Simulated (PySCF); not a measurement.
From one molecule to another.

First species: CF3C≡CH, C3HF3.
SMILES: `C#CC(F)(F)F`

Second species: C5H7N3S.
Numbering: `[CH3:1][S:2][c:3]1[n:4][cH:5][c:6]([CH3:7])[n:8][n:9]1` (hydrogens: H10, H11, H12 on C1; H13 on C5; H14, H15, H16 on C7)

Levels: wB97X-D/def2-SVPD for dipole moment, HOMO energy, LUMO energy, HOMO–LUMO gap, static isotropic polarisability and electronic spatial extent ⟨r²⟩ about the centre of nuclear charge; TDDFT wB97X-D/def2-SVPD for lowest singlet excitation; TDA wB97X-D/def2-SVPD for lowest triplet excitation (Tamm–Dancoff); GFN2-xTB for rotational constant A and rotational constant C. Geometries: GFN2-xTB. All species are isolated and taken at one optimised geometry, non-relativistic unless stated; the electronic structure was computed with PySCF and density fitting.

Dipoles, sizes and rotational constants follow the conformer. The torsions of the flexible species, by atom-mapped SMILES:
- `[CH3:1][S:2][c:3]1[n:4][cH:5][c:6]([CH3:7])[n:8][n:9]1`: C1–S2–C3–N4 180°

Problem. Which has the higher HOMO energy?

Solution. The second: -8.53 eV against -11.38 eV, a difference of 2.85 eV.

Problem. Which of the two has the higher rotational constant A, and by how much?

Solution. The first: 5.729 GHz against 4.164 GHz, a difference of 1.565 GHz.

Problem. Which of the two has the higher static isotropic polarisability, and by how much?

Solution. The second: 102.2 au against 36.8 au, a difference of 65.4 au.

Problem. Which has the higher S1 energy?

Solution. The first: 6.57 eV against 3.19 eV, a difference of 3.38 eV.

Problem. Which of the two has the higher rotational constant C, and by how much?

Solution. The first: 2.873 GHz against 0.719 GHz, a difference of 2.154 GHz.

Problem. Which of the two has the higher LUMO energy, and by how much?

Solution. The first: 1.41 eV against -0.22 eV, a difference of 1.63 eV.

Problem. Which of the two has the higher HOMO–LUMO gap, and by how much?

Solution. The first: 12.79 eV against 8.31 eV, a difference of 4.48 eV.

Problem. Which has the higher T1 energy?

Solution. The first: 5.39 eV against 2.55 eV, a difference of 2.84 eV.

On the first: In wavenumbers S1 is 53000 cm⁻¹ (1 eV = 8065.54 cm⁻¹). Point group C3v permits a dipole; with 2.57 D the species has a pure rotational spectrum.

On the second: In wavenumbers S1 is 25700 cm⁻¹ (1 eV = 8065.54 cm⁻¹). The dipole equals about 5.8 × 10⁻³⁰ C·m (1 D = 3.33564 × 10⁻³⁰ C·m).

Timing: of two timed runs behind this (TDDFT wB97X-D/def2-SVPD; inputs of 7 to 16 atoms), the shorter took 8 s of wall time and the longer 2.6 min, on one thread (processor not recorded).
